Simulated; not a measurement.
The fermium ion Fm2+, 98 electrons, occupied as [Rn] 5f10 6d1 7s0.5 7p0.5 (fractional occupations, a model configuration).

Calculated with a radial shooting solver on a logarithmic mesh with Libxc functionals: Dirac Kohn-Sham, LDA (Slater exchange, Perdew-Wang correlation), spin-unpolarised, spherical densities, finite nucleus; open shells fill j = l - 1/2 first; Fermi nuclear charge, rms radius 5.89 fm (estimated from 0.836 A^(1/3) + 0.57 fm).

Energy parts (eV):
total: -948670.35
kinetic: 1220469.96
electron-nucleus: -2501589.44
Hartree: 347218.09
exchange-correlation: -14768.95

Orbitals (lengths in bohr, moments of r in powers of bohr):
orbital  occ.  eigenvalue (eV)       <r^4>
1s1/2       2        -142062.8   1.245e-07
2s1/2       2        -27435.75  0.00001612
2p1/2       2        -26583.94   8.915e-06
2p3/2       4        -20744.04  0.00001969
3s1/2       2        -7124.351   0.0005725
3p1/2       2        -6723.816   0.0004756
3p3/2       4        -5349.300   0.0008444
3d3/2       4        -4714.557   0.0005223
3d5/2       6        -4450.220   0.0006117
4s1/2       2        -1918.157     0.01116
4p1/2       2        -1730.940     0.01108
4p3/2       4        -1357.519     0.01844
4d3/2       4        -1060.543     0.01840
4d5/2       6        -994.2225     0.02103
4f5/2       6        -602.5246     0.01954
4f7/2       8        -584.0965     0.02082
5s1/2       2        -461.8366      0.1806
5p1/2       2        -384.0587      0.2076
5p3/2       4        -286.5211      0.3501
5d3/2       4        -172.2211      0.5332
5d5/2       6        -157.7199      0.6202
5f5/2       6         -31.9737       3.150
5f7/2       4         -29.7963       3.597
6s1/2       2         -84.3574       4.100
6p1/2       2         -60.4045       6.298
6p3/2       4         -44.0566       12.45
6d3/2       1         -18.4167       58.25
6d5/2       0         -17.2698       70.90
7s1/2     0.5         -19.0214       144.7
7p1/2     0.5         -14.0047       276.1
7p3/2       0         -11.8266       465.8

The highest occupied level is 7p1/2 at -14.005 eV. The configuration is held as typed, so some empty levels lie below it. The density falls to 0.001 e/bohr^3 at r = 4.31 bohr.

Time and hardware: the calculation behind this needed 0.29 s of wall time on one thread (processor not recorded).
